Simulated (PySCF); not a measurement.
**Calculated NMR data**

Rapidly exchanging positions averaged, one computed conformer, no solvent, relativity neglected. J: B3LYP/pcJ-1 (spin–dipole term left out of most H,H and C,H couplings); structure optimised with PBE0-D3(BJ)/def2-SVP; shielding tensors at PBE0/pcSseg-1 (GIAO); PySCF.

δ = σ(ref) − σ, references computed at the same level: TMS for 1H (σref 31.27) and 13C (σref 184.41). Multiplet labels drop J under 1 Hz and among equivalent protons, and merge close values. Unscaled 3J(H,H) run several per cent high. Shifts are as computed. Against solution values, carbons near 30 ppm lie about +2 ppm off and those near 130 ppm about +5 ppm. Of 1211 compounds with measured shifts, 218 miss one by over three times the rms of a fit or turn the order of signals round; such compounds aren't used in these exercises. OH and NH positions are gas-phase values without hydrogen bonding to other molecules.

Compound 1 (C5H8O2). 1H NMR (500 MHz, computed): δ 5.19 (s, 1H), 4.49 (br s, 1H), 2.37 (s, 3H), 2.03 (s, 3H). 13C{1H} NMR (computed): δ 196.2 (C), 178.6 (C), 101.4 (CH), 32.8 (CH3), 22.1 (CH3). Structure: `C/C(=C\C(C)=O)O`.

Compound 2 (C5H8N2). 1H NMR (500 MHz, computed): δ 7.52 (d, J = 2.0 Hz, 1H), 7.19 (d, J = 2.6 Hz, 1H), 6.25 (t, J = 2.3 Hz, 1H), 3.83 (q, J = 8.1 Hz, 2H), 1.42 (t, J = 8.1 Hz, 3H). 13C{1H} NMR (computed): δ 143.7 (CH), 131.6 (CH), 109.8 (CH), 48.7 (CH2), 18.4 (CH3). Structure: 1-ethylpyrazole (SMILES C1=CN(CC)N=C1).

Wall times with 15 atoms in the input: PBE0/pcSseg-1 NMR shielding (2 runs), 15 to 29 s each; B3LYP/pcJ-1 indirect spin-spin coupling (2 runs), 47 to 56 s each. They ran on one thread of Intel Xeon Platinum 8375C (where recorded). This isn't a like-for-like benchmark. Some hosts were shared with other jobs.
